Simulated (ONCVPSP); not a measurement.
# Configuration tests for Es (Z = 99) (ONCV)

```json
{
 "Element": "Es (Z = 99)",
 "Generator": "ONCVPSP 4.0.1",
 "Type": "optimised norm-conserving Vanderbilt (ONCV)",
 "Functional": "PBE",
 "Relativity": "scalar-relativistic",
 "Frozen core": "[Xe] 4f14 5d10",
 "Valence charge": "21",
 "Reference configuration": "5f11 6s2 6p6 7s1 7p1",
 "Partial waves": "6s+7s: rc 2.45 bohr, ncon 3, nbas 8, qcut 4.8 1/bohr, 2 projectors; 6p+7p: rc 2.30 bohr, ncon 4, nbas 8, qcut 4.6 1/bohr, 2 projectors; d scattering state at 0.07 Ha: rc 2.40 bohr, ncon 4, nbas 9, qcut 4.1 1/bohr, 2 projectors, debl 2.2 Ha; 5f: rc 1.60 bohr, ncon 3, nbas 8, qcut 12.8 1/bohr, 2 projectors, debl 3.2 Ha",
 "Local potential": "polynomial inside 1.00 bohr (lpopt 5, dvloc0 3 Ha)",
 "Core correction": "Teter function, fcfact 2.25, rcfact 1.25"
}
```

In the d channel the program set the typed energies aside and used 0.050, 2.250 Ha.

Energies are relative to the spin-unpolarised reference configuration 5f11 6s2 6p6 7s1 7p1; without spin polarisation the order of configurations can differ from experiment.

```tsv
valence configuration	charge	ΔE all-electron (eV)	error AE − PS (meV)
5f11 6s2 6p6 7s2 7p0	0	-3.323	+2.4
5f11 6s2 6p6 7s1 7p0	+1	3.341	-2.3
5f11 6s2 6p6 7s0 7p0	+2	15.820	-10
5f11 6s2 6p6 7s1.5 7p0	+0.5	-0.673	+0.5
```

Levels in the configuration 5f11 6s2 6p6 7s0 7p0:

| level | all-electron (eV) | pseudo (eV) |
| --- | --- | --- |
| 5f | -19.025 | -19.039 |
| 6s | -72.772 | -72.767 |
| 6p | -39.053 | -39.039 |

Note: ghosts flagged at negative energy: s at -215.8 eV, p at -61.3 eV; GHOST(+) flagged for d at 90.3 eV. A true bound ghost makes a file unfit for plane-wave use.

Cost: the ONCVPSP run behind this took 8.7 s (wall time) on one thread (processor not recorded).
